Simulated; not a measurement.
Sg I, configuration [Rn] 5f14 6d4 7s2 (the NIST ground configuration). All-electron calculation, scalar-relativistic Kohn-Sham, r2SCAN, spin-polarised, spherical densities, finite nucleus; open shells are filled with parallel spins first (spin-orbit coupling, left out, can overturn this in heavy ions); meta-GGA in the generalised Kohn-Sham scheme; Fermi nuclear charge, rms radius 5.97 fm (estimated from 0.836 A^(1/3) + 0.57 fm). Program: a radial shooting solver on a logarithmic mesh with Libxc functionals.

Local quantities along the radius. ELF = 1/(1 + alpha^2) is the electron localisation function; alpha = (tau - tau_W)/tau_unif compares the Pauli kinetic energy density with that of the uniform gas (summed over spins); -r V(r) is the screened charge that the Kohn-Sham potential of spin up presents (atomic units). tau is taken from the large components.

r (bohr),ELF,alpha,-r V(r)
0.0008901,1.000,0.01730,105.3
0.001226,1.000,0.02195,105.0
0.001688,0.999,0.02931,104.7
0.002325,0.998,0.04185,104.1
0.003176,0.996,0.06440,103.5
0.004373,0.988,0.1117,102.5
0.006023,0.954,0.2208,101.3
0.008228,0.814,0.4788,99.76
0.01133,0.488,1.025,97.55
0.0156,0.335,1.408,94.94
0.02149,0.519,0.9619,91.59
0.02936,0.735,0.6006,87.55
0.04043,0.678,0.6889,82.40
0.05568,0.374,1.293,76.13
0.07606,0.488,1.025,69.25
0.1047,0.698,0.6584,61.24
0.1442,0.399,1.227,52.20
0.1986,0.502,0.9965,43.15
0.2714,0.701,0.6530,34.40
0.3737,0.324,1.444,25.88
0.5147,0.554,0.8971,18.75
0.7031,0.596,0.8239,12.53
0.9683,0.460,1.084,7.773
1.333,0.508,0.9843,4.758
1.836,0.413,1.192,2.905
2.509,0.394,1.240,1.823
3.455,0.455,1.095,1.104
4.758,0.242,1.768,0.4371
6.5,0.031,5.567,0.3151
8.951,0.001,38.34,0.1116

On this mesh the ELF has minima near r = 0.016, 0.065, 0.17, 0.37, 2.1 bohr, which separate the shells, and maxima near 0.034 (0.75), 0.10 (0.70), 0.27 (0.70), 0.60 (0.65), 1.3 (0.51), 3.5 (0.45).

The calculation behind this needed 0.52 s on one thread (processor not recorded).
